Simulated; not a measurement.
Results of a calculation; reference values are marked as such.
At2+, configuration [Hg] 6p3.

Level of theory: Dirac Kohn-Sham, exchange-only PBE, spin-unpolarised, spherical densities, finite nucleus; open shells fill j = l - 1/2 first; Fermi nuclear charge, rms radius 5.5391 fm (a radial shooting solver on a logarithmic mesh with Libxc functionals).

Energy parts (eV):
total: -623506.40
kinetic: 735241.58
electron-nucleus: -1584327.91
Hartree: 236732.03
exchange: -11152.09

Orbitals (lengths in bohr, moments of r in powers of bohr):
| orbital | occ. | eigenvalue (eV) | <r> |
|---|---|---|---|
| 1s1/2 | 2 | -95689.92 | 0.01529 |
| 2s1/2 | 2 | -17346.64 | 0.06359 |
| 2p1/2 | 2 | -16691.51 | 0.05196 |
| 2p3/2 | 4 | -14091.68 | 0.06126 |
| 3s1/2 | 2 | -4244.347 | 0.1653 |
| 3p1/2 | 2 | -3945.517 | 0.1559 |
| 3p3/2 | 4 | -3359.465 | 0.1728 |
| 3d3/2 | 4 | -2869.636 | 0.1498 |
| 3d5/2 | 6 | -2746.371 | 0.1548 |
| 4s1/2 | 2 | -1012.131 | 0.3632 |
| 4p1/2 | 2 | -880.6341 | 0.3633 |
| 4p3/2 | 4 | -734.2637 | 0.3983 |
| 4d3/2 | 4 | -520.3089 | 0.4000 |
| 4d5/2 | 6 | -493.0108 | 0.4110 |
| 4f5/2 | 6 | -214.1850 | 0.4150 |
| 4f7/2 | 8 | -207.6906 | 0.4209 |
| 5s1/2 | 2 | -202.5235 | 0.7895 |
| 5p1/2 | 2 | -155.4816 | 0.8348 |
| 5p3/2 | 4 | -125.6436 | 0.9205 |
| 5d3/2 | 4 | -58.6400 | 1.101 |
| 5d5/2 | 6 | -54.7140 | 1.137 |
| 6s1/2 | 2 | -35.4000 | 1.901 |
| 6p1/2 | 2 | -24.3165 | 2.214 |
| 6p3/2 | 1 | -20.6890 | 2.479 |
| 7s1/2 | 0 | -10.8133 | 4.460 |
| 6d3/2 | 0 | -9.5967 | 3.818 |
| 6d5/2 | 0 | -9.3565 | 3.916 |

The highest occupied level is 6p3/2 at -20.689 eV. For comparison, the ionisation energy in NIST's Atomic Spectra Database is 26.58 eV (semi-empirical). In exact Kohn-Sham theory the highest level is minus the ionisation energy, but local and semilocal functionals leave it too shallow, through self-interaction and a potential that decays too fast; potentials with the right tail come closer.

Beside tabulated values, note that spin-unpolarised runs miss the spin-polarisation part of the exchange energy of open shells.

Time and hardware: the calculation behind this took 0.27 s (wall time) on one thread (processor not recorded).
